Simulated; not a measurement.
Values are calculated unless marked as measured or tabulated.
Bk9+, configuration [Hg] 5f6 6p2.

Level of theory: scalar-relativistic Kohn-Sham, PBE, spin-unpolarised, spherical densities, point nucleus (a radial shooting solver on a logarithmic mesh with Libxc functionals).

Energy parts (Ry):
part                        energy
total                  -64112.9881
kinetic                 77453.7882
electron-nucleus      -163324.3762
Hartree                 22787.9744
exchange-correlation    -1030.3745

Orbitals (lengths in bohr, moments of r in powers of bohr; r(max) is where P^2 peaks):
| orbital | occ. | eigenvalue (Ry) | r(max) | <r^2> |
|---|---|---|---|---|
| 1s | 2 | -9739.220 | 0.007334 | 0.0002237 |
| 2s | 2 | -1866.834 | 0.04435 | 0.003321 |
| 2p | 6 | -1519.598 | 0.03857 | 0.003069 |
| 3s | 2 | -486.6354 | 0.1260 | 0.02130 |
| 3p | 6 | -391.5465 | 0.1303 | 0.02340 |
| 3d | 10 | -316.3133 | 0.1068 | 0.01958 |
| 4s | 2 | -135.0578 | 0.2799 | 0.09716 |
| 4p | 6 | -104.0936 | 0.3021 | 0.1153 |
| 4d | 10 | -75.45800 | 0.3046 | 0.1249 |
| 4f | 14 | -45.95995 | 0.2618 | 0.1201 |
| 5s | 2 | -38.18302 | 0.5732 | 0.4013 |
| 5p | 6 | -28.33210 | 0.6398 | 0.5129 |
| 5d | 10 | -18.61004 | 0.7141 | 0.6833 |
| 5f | 6 | -9.49682 | 0.8576 | 1.177 |
| 6s | 2 | -12.93136 | 1.168 | 1.676 |
| 6p | 2 | -10.11990 | 1.355 | 2.273 |
| 6d | 0 | -7.27074 | 1.647 | 3.402 |
| 7s | 0 | -6.36964 | 2.250 | 5.649 |

The highest occupied level is 5f at -129.21 eV. For comparison, the ionisation energy in NIST's Atomic Spectra Database is 147 eV (theoretical). In exact Kohn-Sham theory the highest level is minus the ionisation energy, but local and semilocal functionals leave it too shallow, through self-interaction and a potential that decays too fast; potentials with the right tail come closer. The density falls to 0.001 e/bohr^3 at r = 2.71 bohr. Summed over all electrons, <r^2> = 29.89 bohr^2, which gives a Langevin (diamagnetic) susceptibility term of -23.7 x 10^-6 cm^3/mol.

Beside tabulated values, note that spin-unpolarised runs miss the spin-polarisation part of the exchange energy of open shells, and scalar-relativistic runs lack spin-orbit coupling.

The calculation behind this took 0.18 s of wall time on one thread (processor not recorded).
